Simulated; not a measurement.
Consider the redistribution: `[CH3][SnH2][SiH3]` + `S=CBS` → `[CH3][SnH2][SiH2]S` + `BC=S`.

Computed with an electronic-structure code on PBE0-D4/def2-TZVP structures; ΔE is electronic, products minus reactants. CCSD(T)/CBS is the MP2 limit (def2-TZVPP, def2-QZVPP) plus CCSD(T) − MP2 in def2-TZVPP, frozen cores. This one scheme is used for every species. DFT in def2-TZVPP. def2 core potentials past Kr. For Sn outer-core shells are correlated without core-valence functions, which leaves a few kJ/mol of doubt a bond. One conformer a species, not always the lowest. Close contacts that the SMILES don't draw, and that count in the energies: S···B 2.17 Å in `BC=S`.

Question: Is it downhill or uphill in electronic energy at CCSD(T)/CBS, and by how much? (An estimate is asked.)

Answer: Computed: Uphill: ΔE = +7.6 kcal/mol.

Question: What do these levels give: PBE-D4, r2SCAN-D4, PBE0-D4, ωB97X-V, B2PLYP, r2SCAN, PBE0, HF/def2-TZVPP, MP2/def2-TZVPP, CCSD/def2-TZVPP, CCSD(T)/def2-TZVPP, HF/CBS(def2)? (An estimate is asked.)

Answer: the program gave: PBE-D4 6.0, r2SCAN-D4 5.7, PBE0-D4 6.1, ωB97X-V 7.5, B2PLYP 8.3, r2SCAN 5.8, PBE0 6.3, HF/def2-TZVPP 10.0, MP2/def2-TZVPP 7.7, CCSD/def2-TZVPP 9.2, CCSD(T)/def2-TZVPP 8.9, HF/CBS(def2) 9.7 kcal/mol.

Largest T1 diagnostic among the species: 0.021, so the coupled-cluster value is less sure than usual.

In def2-TZVPP, CCSD(T) changes the Hartree–Fock value by −1.1 kcal/mol (the triples alone add −0.3 kcal/mol) and MP2 changes it by −2.3 kcal/mol.

Wall times of runs on species here (6 to 12 atoms): PBE-D4/def2-TZVPP single point (4 runs), 0.8 to 2.7 s each on 2 to 4 threads; CCSD(T)/def2-QZVPP single point (2 runs), 24 s to 3.9 min each on 2 threads, plus one NVIDIA H100 GPU for one of the runs. They ran on various AMD EPYC, Arm Neoverse and Intel Xeon processors (where recorded). Some hosts and some GPUs were shared, so the times are rough. The program was a development build.
